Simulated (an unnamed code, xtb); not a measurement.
PBE against PBE0 for SiF3(OH), multiplicity 1. Each level is taken at its own relaxed geometries (xtb for GFN2-xTB; the unnamed code for the rest; where no basis is named, def2-TZVP; correlated levels with the program's default frozen cores; DFT functionals carry a dispersion term only where D3 is named).

The structure compared is the lowest at PBE0 among those that both levels reach and that pass the checks made (modes over 15 cm⁻¹, clear bonding, no singlet with degenerate open orbitals and, where defined, T1 under 0.022 for singlets or 0.03 for open shells and <S²> within 0.1 of the pure value). Its geometry at PBE:

```xyz
6

Si     0.1419    -0.3112     0.1168
F     -0.1539    -1.0866     1.4654
F     -0.1809    -1.2727    -1.1094
F      1.6970     0.0183     0.0444
O     -0.7785     1.0249     0.1198
H     -0.7256     1.6275    -0.6370
```
Charge 0, spin multiplicity 1.

```tsv
quantity	GFN2-xTB	PBE	PBE0	MP2
Cs saddle (mode on H atoms) above the Cs minimum (kcal/mol)	-	0.3	___	-
mean F–Si bond (Å)	1.577	1.589	___	1.574
mean O–H bond (Å)	0.954	0.969	___	0.961
mean O–Si bond (Å)	1.588	1.622	___	1.611
highest mode (cm⁻¹)	3662	3782	___	3901
harmonic zero-point energy (kcal/mol)	13.70	14.28	___	14.85
```

Q: Estimate the withheld PBE0 values from the levels shown.

A: 
- Cs saddle (mode on H atoms) above the Cs minimum (kcal/mol), PBE0: 0.3
- mean F–Si bond (Å), PBE0: 1.570
- mean O–H bond (Å), PBE0: 0.958
- mean O–Si bond (Å), PBE0: 1.604
- highest mode (cm⁻¹), PBE0: 3941
- harmonic zero-point energy (kcal/mol), PBE0: 14.87

PBE − PBE0: Cs saddle (mode on H atoms) above the Cs minimum (kcal/mol) 0.0; mean F–Si bond (Å) +0.019; mean O–H bond (Å) +0.011; mean O–Si bond (Å) +0.018; highest mode (cm⁻¹) -159; harmonic zero-point energy (kcal/mol) -0.58.

A dash: that level gave no like point that passes the checks.

Energy differences are electronic, without zero-point terms. The ab initio and DFT runs are restricted. MP2 started from a stationary point reached with PBE0/def2-TZVP. Only some starts were tried; other isomers or loose complexes may lie lower. Modes are matched by rank, not by symmetry. 

PBE0 is itself an approximate functional, so these are differences between two approximations. Differences are taken before rounding.
Bonds are judged by distance (1.2 times the sum of covalent radii, 1.32 for bridging hydrogen, 1.5 where pieces are held stiffly; atoms across a flat four-ring of two O, N, S or halogen bridges, and doubly bridged s-block atoms, are not joined).
